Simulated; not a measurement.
Trial structure: C2H8Ge2 (intended: SMILES C=[CH][GeH2][GeH3]), bond C1-H5 stretched by 1.4 A.

```xyz
12

C     -2.3844    -0.4607    -0.0306
C     -1.0617    -0.6168    -0.0029
Ge     0.1073     0.9097    -0.0218
Ge     2.3806     0.1650     0.0382
H     -3.8732    -2.4503    -0.0054
H     -2.8265     0.5300    -0.0643
H     -0.6328    -1.6130     0.0307
H     -0.1352     1.7295    -1.3146
H     -0.1805     1.7955     1.2171
H      2.6173    -0.6579     1.3302
H      3.3266     1.3928     0.0231
H      2.6625    -0.7239    -1.1999
```
Charge 0, spin multiplicity 1.

The numbers are results of PBE0/def2-TZVP, restricted, not measurements.

After 14 energy evaluations the energy has fallen by 120.6 kcal/mol and the intended bonds are there. Against the start: Newly counted as bonds: C1–H5 (2.49 → 1.09 Å). The end point (Cs): first-order saddle, 85i cm⁻¹. The lowest imaginary mode moves mainly H6, H7. The symmetry of the start probably held the run here.
Followed downhill from there, the structure relaxes by a further 1.61 kcal/mol and now the bonds are those of the previous point (now against before: another conformation, C–C–Ge–Ge torsions 115° against 180°). The end point (C1): minimum.

Final geometry:
Distances (Å): C1–C2 1.328, C1–H5 1.087, C1–H6 1.086, C2–Ge3 1.941, C2–H7 1.088, Ge3–Ge4 2.429, Ge3–H8 1.542, Ge3–H9 1.541, Ge4–H10 1.538, Ge4–H11 1.538, Ge4–H12 1.539; angles (°): C2–C1–H5 121.8, C2–C1–H6 122.1, H5–C1–H6 116.1, C1–C2–Ge3 123.4, C1–C2–H7 118.8, Ge3–C2–H7 117.7, C2–Ge3–Ge4 111.0, C2–Ge3–H8 110.0, C2–Ge3–H9 108.2, Ge4–Ge3–H8 108.7, Ge4–Ge3–H9 110.1, H8–Ge3–H9 108.8, Ge3–Ge4–H10 110.5, Ge3–Ge4–H11 110.8, Ge3–Ge4–H12 110.3, H10–Ge4–H11 108.5, H10–Ge4–H12 108.3, H11–Ge4–H12 108.2.

Bonds are judged by distance (1.2 times the sum of covalent radii, 1.32 for bridging hydrogen, 1.5 where pieces are held stiffly; atoms across a flat four-ring of two O, N, S or halogen bridges, and doubly bridged s-block atoms, are not joined).
